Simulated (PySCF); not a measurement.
NICS in isomers of C7H9P.

Definitions: NICS(0) = −σiso at the ring centroid; NICS(1) = −σiso and NICS(1)zz = −σzz at ±1 Å along the ring normal z. Level: GIAO PBE0/pcSseg-1 (PySCF, non-relativistic, gas phase) on the GFN2-xTB geometries, one conformer each. Atom numbers follow the mapped SMILES.

Problem. Order these rings by mean NICS(1)zz, lowest (most negative) first (ppm).
A. ring C3–C4–P5–C6–C8 in `[CH2:1]=[CH:2][c:3]1[cH:4][pH:5][c:6]([CH3:7])[cH:8]1`
B. ring C2–C3–C4–C5–P6–C7 in `[CH3:1][c:2]1[cH:3][cH:4][cH:5][p:6][c:7]1[CH3:8]`
C. ring C2–C3–C4–C5–C6–C7 in `[CH3:1][c:2]1[cH:3][cH:4][cH:5][cH:6][c:7]1[PH2:8]`

Solution. C (-27.8), B (-26.2), A (-9.2).

| SMILES | ring | NICS(0) | NICS(1) | NICS(1)zz | HOMA | rms pucker (Å) | ring atoms with four or more neighbours |
| --- | --- | --- | --- | --- | --- | --- | --- |
| Cc1ccccc1P | 6-membered carbocycle; formal bonds all aromatic | -8.3 | -11.2 | -27.8 | 0.99 | 0.01 | 0 |
| Cc1cccpc1C | 6-membered ring with P; formal bonds all aromatic | -7.4 | -10.6 | -26.2 | 0.93 | 0.00 | 0 |
| C=Cc1c[pH]c(C)c1 | 5-membered ring with P; bonds drawn aromatic by RDKit's count | -3.1 | -5.2 | -9.2 | 0.06 | 0.04 | 0 |

NICS(0) gives the same order. The isotropic NICS(1) gives the same order. HOMA uses Krygowski's 1993 parameters. NICS(1) and NICS(1)zz are means over the two faces.

Timing: 3 timed runs behind this (PBE0/pcSseg-1 NMR shielding; inputs of 17 atoms) took 20 to 87 s of wall time each, on one thread of AMD EPYC 9R14 (where recorded). Some hosts were shared with other jobs, which can slow a run.
